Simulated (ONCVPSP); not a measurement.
**Pseudopotential generation for strontium: ONCV, PBE, scalar-relativistic.**

| Item | Value |
| --- | --- |
| Element | Sr (Z = 38) |
| Generator | ONCVPSP 4.0.1 |
| Type | optimised norm-conserving Vanderbilt (ONCV) |
| Functional | PBE |
| Relativity | scalar-relativistic |
| Frozen core | [Kr] |
| Valence charge | 2 |
| Reference configuration | 5s2 |
| Partial waves | 5s: rc 3.40 bohr, ncon 4, nbas 7, qcut 2.3 1/bohr, 3 projectors, debl 3.8 Ha; p scattering state at 0.14 Ha: rc 3.35 bohr, ncon 5, nbas 10, qcut 2.4 1/bohr, 1 projector; d scattering state at 0.31 Ha: rc 3.75 bohr, ncon 4, nbas 7, qcut 2.5 1/bohr, 2 projectors, debl 2.6 Ha |
| Local potential | polynomial inside 2.15 bohr (lpopt 4, dvloc0 1 Ha) |
| Core correction | none |

(1) Is a potential produced?

## Answers

(1) No. ONCVPSP 4.0.1 stopped with "ERROR pspot: first pseudo wave function has node, program will stop": the optimised pseudo-wave of the first projector has a node, so the radial equation cannot be inverted for a potential. It happened in the s channel.

Timing: the ONCVPSP run behind this lasted 0.6 s of wall time on one thread (processor not recorded).
